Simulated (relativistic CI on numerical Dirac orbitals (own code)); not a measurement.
**Level scheme of Ra LIV**

Computed by Dirac-Coulomb-Breit CI, separate exchange-only KLI orbitals for each configuration, model QED, unscaled Slater integrals (own radial code, finite nucleus).

Configurations in the expansion (outside the closed core [Ar] 3d10): 4s2 4p5, 4s 4p6, 4s2 4p4 4d, 4s2 4p4 4f, 4s 4p5 4d, 4s 4p5 4f, 4s2 4p3 4d 4f, 4p6 4d, 4s 4p4 4d2, 4p6 4f, 4s 4p4 4f2, 4p5 4d 4f, 4s2 4p4 5s, 4s2 4p4 5p, 4s2 4p3 4f 5s, 4p6 5s, 4s 4p4 4d 5s, 4s2 4p4 5d, 4s 4p5 5s, 4s2 4p4 5f, 4s 4p5 5p, 4s2 4p4 5g, 4p5 4f 5s, 4s 4p5 5d, 4s 4p5 5f, 4s2 4p4 6s, 4s 4p5 5g, 4s2 4p3 4d2, 4s2 4p2 4d3, 4s2 4p2 4d2 4f, 4s 4p3 4d3, 4s 4p3 4d2 4f, 4s2 4p2 4d2 5s, 4p5 4d2, 4p4 4d3, 4p4 4d2 4f, 4p4 4d2 5s, 4p5 4d 5s, 4p4 4d 4f 5s, 4p4 4d 5s2, 4s2 4p3 5s2, 4s2 4p2 4d 5s2, 4s2 4p2 4f 5s2, 4s 4p3 4d 5s2, 4s 4p3 4f 5s2. Double excitations out of closed p, d and f shells are left out; levels of such configurations are missing from the list, as are those of other unlisted configurations, and high levels can miss mixing partners. These lack a partner that the ground configuration has and come out too high: 4s2 4p4 5p, 4s2 4p4 5d, 4s 4p5 5s, 4s2 4p4 5f, 4s 4p5 5p.

The lowest level is 4s2 4p5 2P°_3/2, with 99 % of that term; Hund's rules for 4s2 4p5 give 2P° with J = 3/2, in agreement.

```
No.     Configuration  Term     J   E (eV)   %  Next component (%)
  1           4s2 4p5   2P°   3/2    0.000  99   1 4s2 4p3 4d2 2P°
  2        4p4(3P) 4d    4D   3/2  200.137  35               33 2D
  3        4p4(3P) 4d    4D   5/2  204.132  37               23 2F
  4        4p4(3P) 4d    4P   1/2  204.435  50               27 2P
  5        4p4(3P) 4d    2F   7/2  206.485  35               29 4F
  6        4p4(1S) 4d    2D   3/2  217.559  64               19 4F
  7           4s2 4p5   2P°   1/2  237.577  99   1 4s2 4p3 4d2 2P°
  8        4p4(1D) 4d    2F   7/2  250.417  48               42 4D
  9        4p4(3P) 4d    4F   9/2  251.831  68               32 2G
 10        4p4(3P) 4d    2P   1/2  256.238  58               22 2S
 11        4p4(1S) 4d    2D   5/2  268.767  55               21 4P
 12        4p4(3P) 4d    2P   3/2  275.565  39               33 2D
 13        4p4(3P) 4d    2D   5/2  279.855  55               17 4D
 14            4s 4p6    2S   1/2  385.001  85     7 4s2 4p4 4d 4P
 15  4p3(2P°) 4d2(3F)   4F°   3/2  409.691  28              25 2D°
 16  4p3(2P°) 4d2(3F)   4D°   1/2  413.912  47              26 2P°
 17  4p3(2P°) 4d2(3F)   4F°   5/2  413.931  24              22 2F°
 18  4p3(2P°) 4d2(3F)   2G°   7/2  415.466  24              21 2F°
 19  4p3(2P°) 4d2(1S)   2P°   3/2  427.142  20              17 2D°
 20        4p4(3P) 4d    4D   1/2  430.802  80               15 2P
 21        4p4(3P) 4d    4F   3/2  437.387  33               32 4D
 22        4p4(3P) 4d    4F   5/2  442.081  48               37 2F
 23        4p4(1D) 4d    2G   7/2  443.415  59               25 2F
 24  4p3(2P°) 4d2(3F)   4G°   9/2  459.375  32              18 6F°
 25       4s2 4p3 4d2   2F°   7/2  461.105  23              19 4F°
 26        4p4(3P) 4d    2D   5/2  464.917  48               27 2F
 27        4p4(1D) 4d    2P   3/2  465.708  43               25 2D
 28  4p3(2P°) 4d2(3P)   4D°   5/2  466.633  26              21 4P°
 29  4p3(2P°) 4d2(3F)   4D°   3/2  466.925  33              16 2D°
 30        4p4(1D) 4d    2S   1/2  466.934  33               30 2P
 31  4p3(2D°) 4d2(3P)   4P°   1/2  466.957  44              21 2S°
 32  4p3(2P°) 4d2(3F)   2F°   5/2  467.255  25              16 4D°
 33  4p3(2P°) 4d2(1G)   2H°  11/2  468.822  37              34 4G°
 34  4p3(2P°) 4d2(1G)   2F°   7/2  470.286  29              24 2G°
 35  4p3(2P°) 4d2(1G)   2G°   9/2  475.642  27              19 2H°
 36  4p3(2P°) 4d2(3F)   2G°   7/2  477.775  18              17 4F°
 37  4p3(2P°) 4d2(3P)   2D°   5/2  480.261  23              20 2F°
 38  4p3(2P°) 4d2(3P)   2P°   3/2  482.965  24              18 4F°
 39        4p4(3P) 4d    4D   7/2  483.924  45               38 4F
 40  4p3(2P°) 4d2(1G)   2F°   5/2  485.713  30              19 2D°
 41  4p3(2D°) 4d2(3P)   4F°   3/2  487.251  24              22 2D°
 42        4p4(3P) 4d    2P   3/2  489.189  49               20 4P
 43  4p3(2P°) 4d2(3P)   2P°   1/2  490.065  37              30 4D°
 44        4p4(3P) 4d    2F   5/2  491.941  46               20 4P
 45        4p4(1D) 4d    2G   9/2  492.113  67               32 4F
```

Energies count from the lowest computed level; ° marks odd parity. Percentages are summed over parent terms; the parents shown are those of the largest component, closed shells are left out there.

The mean weight of the leading LS term, summed over parents, in these 45 levels is 43 %, and that of the leading jj configuration (from the same eigenvectors) 95 %, so jj coupling describes them better and the LS labels are nominal.

At this charge energies of transitions that change n are usually good to better than 1 %, and those within a shell (Δn = 0) to a few per cent.

LS names give the leading component of a level, which can be under half, so a name can repeat, a term be missing and a line seem to break the LS rules.

The calculation behind this took 19 s on one thread of AMD EPYC 7R43 (Zen 3). The host was shared with other jobs.
